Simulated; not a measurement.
Reactions of Cl₂FH₃OSi₂, SMILES `F[SiH2]O[SiH](Cl)Cl`.

Calculated with an electronic-structure code (gas phase, PBE0-D4/def2-TZVP geometries, no zero-point term in ΔE). CCSD(T)/CBS is the MP2 limit (def2-TZVPP, def2-QZVPP) plus CCSD(T) − MP2 in def2-TZVPP, frozen cores. This one scheme is used for every species, atoms too. For atomizations the MP2-based limit and the directly extrapolated one differ by several kJ/mol either way, and by 10 to 25 for some Ge, Se and Sn compounds, so smaller differences from it don't rank the levels. No spin–orbit coupling; open shells (•) take unrestricted orbitals. Spin–orbit coupling would lower the free atoms: a little for Cl, F, O, Si. Bonds to Ge are less sure, by a few kJ/mol each and by 10 to 20 or more in all where they break to atoms, as the def2 sets lack core-valence functions. Scalar relativity is left out up to krypton. Each species was taken in one conformer, which may not be the lowest.

(1) Order these by ΔE at CCSD(T)/CBS, lowest first. (Best estimate.)
A. `F[SiH2]O[SiH](Cl)Cl` + `C#C` → `C#C[SiH](Cl)Cl` + `O[SiH2]F`
B. `F[SiH2]O[SiH](Cl)Cl` + `CN[SiH](O)O` → `CN([SiH2]F)[SiH](O)O` + `O[SiH](Cl)Cl`
C. `F[SiH2]O[SiH](Cl)Cl` + `C=COC` → `CO[SiH](Cl)Cl` + `C=CO[SiH2]F`
D. `F[SiH2]O[SiH](Cl)Cl` → 2 Cl• + F• + 3 H• + O• + 2 Si•
E. `F[SiH2]O[SiH](Cl)Cl` + `BC(=C)[O][GeH3]` → `BC(=C)O[SiH2]F` + `Cl[SiH](Cl)[O][GeH3]`
F. `F[SiH2]O[SiH](Cl)Cl` → `O[SiH](Cl)Cl` + `F[SiH]`

Largest T1 diagnostic: 0.015, for `F[SiH]`.

## Answers

(1) E (+0.03 eV), C (+0.37 eV), B (+0.53 eV), A (+0.91 eV), F (+3.42 eV), D (+34.75 eV).

Wall-clock times of runs on species here (3 to 15 atoms): PBE0-D4/def2-TZVPP single point (14 runs), 0.4 to 15 s each on 2 to 4 threads, plus one NVIDIA H100 GPU for one of the runs; PBE0-D4/def2-TZVP vibrational analysis (7 runs), 3.7 s to 4.8 min each on 2 to 4 threads. They ran on various AMD EPYC, Arm Neoverse and Intel Xeon processors (where recorded). Some hosts and some GPUs were shared with other jobs. The program was a development build.
